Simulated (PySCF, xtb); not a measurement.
Ga(H)(OH)2(OH2) (GaH5O3), SMILES O.[OH][GaH][OH] (of its parts, which are bonded in the computed structure), neutral, multiplicity 1. Other conformers were not sampled.

Harmonic wavenumbers (cm⁻¹) from xtb with GFN2-xTB at its own minimum, in rising order: 97, 157, 171, 192, 247, 257, 307, 401, 412, 480, 482, 511, 553, 568, 600, 1429, 1895, 3461, 3487, 3724, 3728.

**Question.** What does PBE0-D3(BJ)/def2-SVP run with PySCF give at its own minimum? (An estimate is asked for; the answer gives what the named calculation found.)

**Answer.** 55, 171, 171, 202, 231, 335, 440, 532, 595, 661, 679, 719, 723, 780, 794, 1628, 2014, 3688, 3769, 3944, 3945. Paired by order, the mean absolute difference is 144 cm⁻¹ and the zero-point energies are 33.1 and 37.3 kcal/mol.
